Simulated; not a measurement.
Results of a calculation; reference values are marked as such.
Species: Gd+. Configuration: [Xe] 4f7 5d1 6s1. Level of theory: scalar-relativistic Kohn-Sham, exchange-only PBE, spin-polarised, spherical densities, finite nucleus; open shells are filled with parallel spins first (spin-orbit coupling, left out, can overturn this in heavy ions); Fermi nuclear charge, rms radius 5.1569 fm (a radial shooting solver on a logarithmic mesh with Libxc functionals).

Unscreened Slater integrals over Kohn-Sham orbitals (eV). They are taken over the spin-up orbitals.

F0(5d,5d): 9.5583
F2(5d,5d): 4.7940
F4(5d,5d): 3.1011
F0(5d,6s): 7.5882
G2(5d,6s): 2.5011
F0(5d,4f): 12.543
F2(5d,4f): 2.9060
F4(5d,4f): 1.3933
G1(5d,4f): 1.4194
G3(5d,4f): 1.1032
G5(5d,4f): 0.82901
F0(5d,5p): 11.560
F2(5d,5p): 5.1858
G1(5d,5p): 5.8578
G3(5d,5p): 3.5725
F0(6s,6s): 6.7061
F0(6s,4f): 8.7185
G3(6s,4f): 0.31365
F0(6s,5p): 8.3161
G1(6s,5p): 0.64756
F0(4f,4f): 29.732
F2(4f,4f): 13.958
F4(4f,4f): 8.7237
F6(4f,4f): 6.2667
F0(4f,5p): 18.925
F2(4f,5p): 6.5731
G2(4f,5p): 3.4847
G4(4f,5p): 2.6752
F0(5p,5p): 15.789
F2(5p,5p): 8.4722

Derived for the open shells (J is the average intra-shell exchange parameter used in DFT+U). 4f: F4/F2 = 0.625, F6/F2 = 0.449, J = (286 F2 + 195 F4 + 250 F6)/6435 = 1.128 eV. 5d: Racah B = F2/49 - 5 F4/441 = 0.06268 eV, C = 35 F4/441 = 0.2461 eV, C/B = 3.93, F4/F2 = 0.647, J = (F2 + F4)/14 = 0.5639 eV.

Run time: the calculation behind this took 0.49 s (wall time) on one thread (processor not recorded).
